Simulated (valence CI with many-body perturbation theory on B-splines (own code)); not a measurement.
Values are calculated unless marked as measured or tabulated.
Ladder of approximations for Hs26+

Method: configuration interaction combined with many-body perturbation theory (CI+MBPT): four valence electrons over a frozen Dirac-Fock core [Xe] 4f14 5d10, a basis of 8 s, 8 p, 9 d, 9 f, 6 g, 3 h, 2 i functions for each j, with the one-electron correlation potential Σ1 (screened to all orders), the two-electron term Σ2, the three-electron term Σ3, Breit, model QED; selected single and double excitations, second order for the rest, scaled by the run's own slope (own B-spline code, finite nucleus).

No measured spectrum was set against this ion. As an estimate, large intervals hold to a few tenths of a per cent, small ones and those within an open d or f shell to about a per cent. Core correlation moves these levels by up to 13000 cm⁻¹, and in measured spectra 5 to 20 % of such shifts remained as error; rates that hang on mixing are uncertain with them. The start configuration was taken from a lighter ion of the sequence.

Each rung adds one term. CI alone is the Dirac-Coulomb CI over the frozen core; QED comes last and gives the full result, which names the levels. Energies are above (5f5/2^3 6s) J=4 on the same rung, in cm⁻¹. A blank means that the level has no clear partner on that rung.

Levels are named by their leading jj configuration (3d3/2^4 stands for four electrons in 3d with j = 3/2), which in mixed levels can hold well under half, so a name can repeat and another be missing. Letters in brackets count levels of one name in rising energy.

| Level | CI alone |
| --- | --- |
| (5f5/2^3 6s) J=5 | 10457 |
| (5f5/2^2 6s^2) J=4 | -6983 |
| (5f5/2^2 6s^2) J=2 | 7300 |
| (5f5/2^3 6s) J=1 | 26893 |
| (5f5/2^3 6s) J=2 [a] | 31149 |
| (5f5/2^4) J=4 | 55041 |
| (5f5/2^3 6s) J=2 [b] | 41860 |
| (5f5/2^3 6s) J=3 | 47927 |
| (5f5/2^2 5f7/2 6s) J=6 [a] | 47755 |
| (5f5/2^2 5f7/2 6s) J=5 [a] | 51464 |
| (5f5/2^4) J=2 | 74211 |
| (5f5/2 5f7/2 6s^2) J=5 | 42228 |
| (5f5/2^2 6s^2) J=0 | 46326 |
| (5f5/2^2 5f7/2 6s) J=4 [a] | 62460 |
| (5f5/2^2 5f7/2 6s) J=2 [a] | 64758 |
| (5f5/2^2 5f7/2 6s) J=3 [a] | 66392 |

What do these energies become with core correlation, Breit and QED?

(5f5/2^3 6s) J=5 11328 (+871); (5f5/2^2 6s^2) J=4 11727 (+18711); (5f5/2^2 6s^2) J=2 25768 (+18468); (5f5/2^3 6s) J=1 26709 (-184); (5f5/2^3 6s) J=2 [a] 31485 (+337); (5f5/2^4) J=4 35503 (-19539); (5f5/2^3 6s) J=2 [b] 41108 (-752); (5f5/2^3 6s) J=3 47812 (-115); (5f5/2^2 5f7/2 6s) J=6 [a] 49337 (+1582); (5f5/2^2 5f7/2 6s) J=5 [a] 52666 (+1202); (5f5/2^4) J=2 54425 (-19786); (5f5/2 5f7/2 6s^2) J=5 61435 (+19206); (5f5/2^2 6s^2) J=0 61990 (+15664); (5f5/2^2 5f7/2 6s) J=4 [a] 63367 (+907); (5f5/2^2 5f7/2 6s) J=2 [a] 66096 (+1337); (5f5/2^2 5f7/2 6s) J=3 [a] 67024 (+632).

How does the ionisation energy move along the ladder, and which term matters most?

CI alone 658.15, + Σ1 661.70, + Σ2 662.35, + Σ3 662.21, + Breit 661.53, + QED 660.96 eV. The largest step is Σ1, 3.56 eV.

Timing: the run behind this took 6.8 min on one thread of Intel Xeon at 2.3 GHz. The host was shared, so the time is rough.
